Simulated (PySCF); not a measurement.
Method: PySCF with ωB97X-D3(BJ)/def2-TZVP // B3LYP-D3(BJ)/def2-TZVP.

```python
import json, numpy as np
from pyscf import gto, dft
from fastk import lowrank_exchange
atoms = """
N     -0.686457     0.337574     0.005864
C      0.489763     0.054929    -0.000634
O      1.646311    -0.076324    -0.005264
H     -1.449617    -0.316180     0.000033
"""
def scf(charge, spin, dm0=None):
    mol = gto.M(atom=atoms, basis='def2-tzvp', ecp={}, charge=charge, spin=spin, verbose=4, max_memory=5040)
    mf = dft.KS(mol, xc='wb97x-d3bj').density_fit(auxbasis="def2-universal-jkfit")
    mf.grids.level = 3
    mf.conv_tol = 1e-8
    mf.max_cycle = 60
    mf.kernel(dm0)
    if not mf.converged:
        mf = mf.newton().run(mf.mo_coeff, mf.mo_occ).undo_soscf()
    return mf
mf = scf(0, 0)
lowrank_exchange(mf)  # same exchange matrices as the stock routine, built faster for response steps
e, occ = np.ravel(mf.mo_energy), np.ravel(mf.mo_occ)
ev = 27.211386245988
occupied, empty = np.sort(e[occ > 0]) * ev, np.sort(e[occ == 0]) * ev
print("highest occupied levels (eV):", np.round(occupied[-6:], 3))
print("lowest empty levels (eV):", np.round(empty[:6], 3))
res = dict(converged=bool(mf.converged), energy=mf.e_tot, dispersion=float(mf.get_dispersion()) if mf.do_disp() else 0.0, nlc=bool(mf.do_nlc()), nao=mf.mol.nao, cycles=mf.cycles,
           occupied=occupied[-8:].tolist(), empty=empty[:8].tolist(), dipole=mf.dip_moment().tolist(), s2=float(mf.spin_square()[0]),
           mulliken=mf.mulliken_pop(verbose=3)[1].tolist(), meta_lowdin=mf.mulliken_meta(verbose=3)[1].tolist())
mf.grids = dft.gen_grid.Grids(mf.mol).set(level=1).build()  # coarser grid for the response steps
for singlet, n in ((True, 6), (False, 3)):
    td = mf.TDA(); td.singlet = singlet; td.nstates = n; td.conv_tol = 1e-4; td.kernel(); td.analyze(verbose=3)
    res["singlets" if singlet else "triplets"] = dict(e=(td.e * ev).tolist(), converged=np.ravel(td.converged).tolist(), f=td.oscillator_strength().tolist() if singlet else None)
dm = mf.make_rdm1()
res["vertical"] = []
for charge, spin in [(1, 1)]:
    ion = scf(charge, spin, np.array([dm / 2, dm / 2]) if dm.ndim == 2 else dm.sum(0))
    res["vertical"].append(dict(charge=charge, spin=spin, energy=ion.e_tot, converged=bool(ion.converged), s2=float(ion.spin_square()[0]), homo=float(np.ravel(ion.mo_energy)[np.ravel(ion.mo_occ) > 0].max() * ev)))
json.dump(res, open("result.json", "w"))
```

Output (fastk is a local helper that only speeds up exchange builds; the second block of atomic charges is the meta-Löwdin one):

```
nuclear repulsion = 59.3597631793207
number of shells = 37
number of NR pGTOs = 146
number of NR cGTOs = 99
basis = def2-tzvp
ecp = {}

******** <class 'pyscf.df.df_jk.DFRKS'> ********
method = DFRKS
initial guess = minao
damping factor = 0
level_shift factor = 0
DIIS = <class 'pyscf.scf.diis.CDIIS'>
diis_start_cycle = 1
diis_space = 8
diis_damp = 0
SCF conv_tol = 1e-08
SCF conv_tol_grad = None
SCF max_cycles = 60
direct_scf = False
XC library pyscf.dft.libxc version 7.1.2
    S. Lehtola, C. Steigemann, M. J. T. Oliveira, and M. A. L. Marques,  SoftwareX 7, 1–5 (2018)
XC functionals = wb97x-d3bj
    N. Mardirossian and M. Head-Gordon,  Phys. Chem. Chem. Phys. 16, 9904–9924 (2014)
radial grids:
    Treutler-Ahlrichs [JCP 102, 346 (1995); DOI:10.1063/1.469408] (M4) radial grids

becke partition: Becke, JCP 88, 2547 (1988); DOI:10.1063/1.454033
grids dens level: 3
symmetrized grids: False
small_rho_cutoff = 0
Initial guess from minao.
tot grids = 51912
******** <class 'pyscf.df.df.DF'> ********
auxbasis = def2-universal-jkfit
Create RSH-DF object <pyscf.df.df.DF object at 0x14715544fcd0> for omega=0.3
******** <class 'pyscf.df.df.DF'> ********
auxbasis = auxmol.basis = def2-universal-jkfit
Calc dispersion correction with DFTD3.
Parameters: xc=wb97x, version=d3bj, atm=False
init E= -169.254729183119
  HOMO = -0.34999166748338  LUMO = 0.0194226819686598  gap/eV = 10.05228
cycle= 1 E= -168.688420232811  delta_E= 0.566  |g|= 0.72  |ddm|= 1.78
  HOMO = -0.365242811886581  LUMO = 0.0696562990876202  gap/eV = 11.83421
cycle= 2 E= -168.635601474449  delta_E= 0.0528  |g|= 0.969  |ddm|= 0.72
  HOMO = -0.412482210575323  LUMO = 0.0829651456491241  gap/eV = 13.48181
cycle= 3 E= -168.788533292905  delta_E= -0.153  |g|= 0.104  |ddm|= 0.408
  HOMO = -0.417685006496562  LUMO = 0.0861196154665814  gap/eV = 13.70922
cycle= 4 E= -168.790257306769  delta_E= -0.00172  |g|= 0.0449  |ddm|= 0.0649
  HOMO = -0.415078685416724  LUMO = 0.0885963089382648  gap/eV = 13.70569
cycle= 5 E= -168.79066323099  delta_E= -0.000406  |g|= 0.00567  |ddm|= 0.0263
  HOMO = -0.415444853151342  LUMO = 0.0886625511882264  gap/eV = 13.71746
cycle= 6 E= -168.790675042928  delta_E= -1.18e-05  |g|= 0.0011  |ddm|= 0.00761
  HOMO = -0.415395841866328  LUMO = 0.0886609666352935  gap/eV = 13.71608
cycle= 7 E= -168.790676218733  delta_E= -1.18e-06  |g|= 0.000387  |ddm|= 0.0029
  HOMO = -0.415440353495736  LUMO = 0.0886372122851441  gap/eV = 13.71665
cycle= 8 E= -168.790676388932  delta_E= -1.7e-07  |g|= 0.000121  |ddm|= 0.00107
  HOMO = -0.415429998196874  LUMO = 0.088652552850906  gap/eV = 13.71678
cycle= 9 E= -168.790676407448  delta_E= -1.85e-08  |g|= 3.37e-05  |ddm|= 0.000346
  HOMO = -0.41543527795509  LUMO = 0.0886505576249408  gap/eV = 13.71687
cycle= 10 E= -168.790676408457  delta_E= -1.01e-09  |g|= 9.7e-06  |ddm|= 7.81e-05
  HOMO = -0.415432676493179  LUMO = 0.0886519633974948  gap/eV = 13.71684
Extra cycle  E= -168.790676408486  delta_E= -2.96e-11  |g|= 7.09e-06  |ddm|= 1.57e-05
converged SCF energy = -168.790676408486
highest occupied levels (eV): [-19.879 -17.243 -16.131 -15.968 -11.977 -11.304]
lowest empty levels (eV): [2.412 2.767 4.073 4.927 7.109 7.633]
Calc dispersion correction with DFTD3.
Parameters: xc=wb97x, version=d3bj, atm=False
Dipole moment(X, Y, Z, Debye): -1.81290, -1.21744, -0.00982
 ** Mulliken atomic charges  **
charge of    0N =     -0.38056
charge of    1C =      0.32134
charge of    2O =     -0.21770
charge of    3H =      0.27691
 ** Mulliken atomic charges  **
charge of    0N =     -0.45796
charge of    1C =      0.52597
charge of    2O =     -0.34950
charge of    3H =      0.28149
tot grids = 17952

******** <class 'pyscf.tdscf.rks.TDA'> for <class 'pyscf.df.df_jk.DFRKS'> ********
nstates = 6 singlet
deg_eia_thresh = 1.000e-03
wfnsym = None
conv_tol = 0.0001
eigh lindep = 1e-12
eigh level_shift = 0
eigh max_cycle = 100

Excitation energies (eV)
[ 6.68788089  7.90343855  8.1563163   8.84419758  8.96128702 10.34201649]

** Singlet excitation energies and oscillator strengths **
Excited State   1:      6.68788 eV    185.39 nm  f=0.0019
Excited State   2:      7.90344 eV    156.87 nm  f=0.0118
Excited State   3:      8.15632 eV    152.01 nm  f=0.0115
Excited State   4:      8.84420 eV    140.19 nm  f=0.0194
Excited State   5:      8.96129 eV    138.36 nm  f=0.0055
Excited State   6:     10.34202 eV    119.88 nm  f=0.0052

******** <class 'pyscf.tdscf.rks.TDA'> for <class 'pyscf.df.df_jk.DFRKS'> ********
nstates = 3 triplet
deg_eia_thresh = 1.000e-03
wfnsym = None
conv_tol = 0.0001
eigh lindep = 1e-12
eigh level_shift = 0
eigh max_cycle = 100

Excitation energies (eV)
[6.29889837 6.63822787 7.27441954]

** Triplet excitation energies and oscillator strengths **
Excited State   1:      6.29890 eV    196.83 nm  f=0.0000
Excited State   2:      6.63823 eV    186.77 nm  f=0.0000
Excited State   3:      7.27442 eV    170.44 nm  f=0.0000

nuclear repulsion = 59.3597631793207
number of shells = 37
number of NR pGTOs = 146
number of NR cGTOs = 99
basis = def2-tzvp
ecp = {}

******** <class 'pyscf.df.df_jk.DFUKS'> ********
method = DFUKS
initial guess = minao
damping factor = 0
level_shift factor = 0
DIIS = <class 'pyscf.scf.diis.CDIIS'>
diis_start_cycle = 1
diis_space = 8
diis_damp = 0
SCF conv_tol = 1e-08
SCF conv_tol_grad = None
SCF max_cycles = 60
direct_scf = False
number electrons alpha = 11  beta = 10
XC library pyscf.dft.libxc version 7.1.2
    S. Lehtola, C. Steigemann, M. J. T. Oliveira, and M. A. L. Marques,  SoftwareX 7, 1–5 (2018)
XC functionals = wb97x-d3bj
    N. Mardirossian and M. Head-Gordon,  Phys. Chem. Chem. Phys. 16, 9904–9924 (2014)
radial grids:
    Treutler-Ahlrichs [JCP 102, 346 (1995); DOI:10.1063/1.469408] (M4) radial grids

becke partition: Becke, JCP 88, 2547 (1988); DOI:10.1063/1.454033
grids dens level: 3
symmetrized grids: False
small_rho_cutoff = 0
tot grids = 51912
******** <class 'pyscf.df.df.DF'> ********
auxbasis = def2-universal-jkfit
Create RSH-DF object <pyscf.df.df.DF object at 0x14711fd0d650> for omega=0.3
******** <class 'pyscf.df.df.DF'> ********
auxbasis = auxmol.basis = def2-universal-jkfit
Calc dispersion correction with DFTD3.
Parameters: xc=wb97x, version=d3bj, atm=False
init E= -168.790676408486
  alpha nocc = 11  HOMO = -0.415434157674614  LUMO = 0.0886512132462918
  beta  nocc = 10  HOMO = -0.440147607788095  LUMO = -0.415434157674614

WARN: HOMO -0.415434157674614 >= LUMO -0.415434157674614

cycle= 1 E= -168.306124967679  delta_E= 0.485  |g|= 0.308  |ddm|= 0.468
  alpha nocc = 11  HOMO = -0.871777129858807  LUMO = -0.277930319531919
  beta  nocc = 10  HOMO = -0.858787173355378  LUMO = -0.555257650613324
  HOMO = -0.858787173355  LUMO = -0.555257650613  gap/eV = 8.25946
cycle= 2 E= -168.341791413519  delta_E= -0.0357  |g|= 0.218  |ddm|= 0.318
  alpha nocc = 11  HOMO = -0.796179493438171  LUMO = -0.232261573641821
  beta  nocc = 10  HOMO = -0.781280969122356  LUMO = -0.472340637175069
  HOMO = -0.781280969122  LUMO = -0.472340637175  gap/eV = 8.40669
cycle= 3 E= -168.356955444063  delta_E= -0.0152  |g|= 0.0443  |ddm|= 0.105
  alpha nocc = 11  HOMO = -0.788904595394959  LUMO = -0.215077439041444
  beta  nocc = 10  HOMO = -0.772517644059945  LUMO = -0.457259771376613
  HOMO = -0.77251764406  LUMO = -0.457259771377  gap/eV = 8.57860
cycle= 4 E= -168.358032243684  delta_E= -0.00108  |g|= 0.0197  |ddm|= 0.0342
  alpha nocc = 11  HOMO = -0.787358532167006  LUMO = -0.215330249622649
  beta  nocc = 10  HOMO = -0.769210642576539  LUMO = -0.451352729305096
  HOMO = -0.769210642577  LUMO = -0.451352729305  gap/eV = 8.64935
cycle= 5 E= -168.358404054726  delta_E= -0.000372  |g|= 0.00723  |ddm|= 0.0223
  alpha nocc = 11  HOMO = -0.78804017189066  LUMO = -0.215762688630228
  beta  nocc = 10  HOMO = -0.768649683099181  LUMO = -0.449950345256081
  HOMO = -0.768649683099  LUMO = -0.449950345256  gap/eV = 8.67225
cycle= 6 E= -168.358464350826  delta_E= -6.03e-05  |g|= 0.00677  |ddm|= 0.00886
  alpha nocc = 11  HOMO = -0.788721407735921  LUMO = -0.216079668766945
  beta  nocc = 10  HOMO = -0.768694423353619  LUMO = -0.449559848548613
  HOMO = -0.768694423354  LUMO = -0.449559848549  gap/eV = 8.68409
cycle= 7 E= -168.358491929722  delta_E= -2.76e-05  |g|= 0.00122  |ddm|= 0.00488
  alpha nocc = 11  HOMO = -0.788955552187221  LUMO = -0.216247543880868
  beta  nocc = 10  HOMO = -0.768538549152982  LUMO = -0.449448314565561
  HOMO = -0.768538549153  LUMO = -0.449448314566  gap/eV = 8.68289
cycle= 8 E= -168.35849420225  delta_E= -2.27e-06  |g|= 0.000369  |ddm|= 0.00195
  alpha nocc = 11  HOMO = -0.789003994255325  LUMO = -0.216277838864599
  beta  nocc = 10  HOMO = -0.768425678803059  LUMO = -0.449438183799742
  HOMO = -0.768425678803  LUMO = -0.4494381838  gap/eV = 8.68009
cycle= 9 E= -168.358494613241  delta_E= -4.11e-07  |g|= 0.000177  |ddm|= 0.00073
  alpha nocc = 11  HOMO = -0.789033267981835  LUMO = -0.21628526502046
  beta  nocc = 10  HOMO = -0.768391279626901  LUMO = -0.449438900254755
  HOMO = -0.768391279627  LUMO = -0.449438900255  gap/eV = 8.67914
cycle= 10 E= -168.358494720326  delta_E= -1.07e-07  |g|= 8.24e-05  |ddm|= 0.000398
  alpha nocc = 11  HOMO = -0.789033536874288  LUMO = -0.21627830496778
  beta  nocc = 10  HOMO = -0.768380126454066  LUMO = -0.449431694262064
  HOMO = -0.768380126454  LUMO = -0.449431694262  gap/eV = 8.67903
cycle= 11 E= -168.358494746911  delta_E= -2.66e-08  |g|= 3.74e-05  |ddm|= 0.000212
  alpha nocc = 11  HOMO = -0.789038925839629  LUMO = -0.216281640093207
  beta  nocc = 10  HOMO = -0.768390931960884  LUMO = -0.449437083084373
  HOMO = -0.768390931961  LUMO = -0.449437083084  gap/eV = 8.67918
cycle= 12 E= -168.358494752734  delta_E= -5.82e-09  |g|= 1.2e-05  |ddm|= 0.000118
  alpha nocc = 11  HOMO = -0.789034867873189  LUMO = -0.21627856230576
  beta  nocc = 10  HOMO = -0.768389224321897  LUMO = -0.449434549421689
  HOMO = -0.768389224322  LUMO = -0.449434549422  gap/eV = 8.67920
Extra cycle  E= -168.358494752971  delta_E= -2.37e-10  |g|= 8.37e-06  |ddm|= 1.45e-05
converged SCF energy = -168.358494752971  <S^2> = 0.77746049  2S+1 = 2.0272745
```

Cost: very roughly 30 core-seconds.
